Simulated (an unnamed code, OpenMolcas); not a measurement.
A ladder of methods for C3H3BN2 (SMILES CB(C#N)C#N)

C3H3BN2 has 9 atoms, charge 0, and is taken as a singlet. SMILES: `CB(C#N)C#N`. The shape is that of a PBE0-D4/def2-TZVP optimisation.

Each level gives the vertical energy of the triplet above the singlet (eV). The values are calculated.

```csv
level,kind,program,value (eV),less CCSD(T)/def2-SVP
revPBE/def2-SVP,GGA,unnamed code,3.98,-1.34
r2SCAN/def2-SVP,meta-GGA,OpenMolcas,4.08,-1.24
BHLYP/def2-SVP,global hybrid,unnamed code,4.76,-0.56
PBE0/def2-SVP,global hybrid,OpenMolcas,4.47,-0.85
CAM-B3LYP/def2-SVP,range-separated hybrid,unnamed code,4.86,-0.46
B2PLYP/def2-SVP,double hybrid,unnamed code,5.24,-0.08
RPA@PBE/def2-SVP,RPA,unnamed code,4.45,-0.87
MP2/def2-SVP,perturbation theory,unnamed code,5.91,+0.59
CCSD(T)/def2-SVP,coupled cluster or CI,unnamed code,5.32,0.00
CCSD/def2-SVP,coupled cluster or CI,unnamed code,5.22,-0.10
```

CCSD(T)/def2-SVP is the highest level here, not the true value. The values span 3.98 to 5.91 eV.

The unnamed code was a development build.
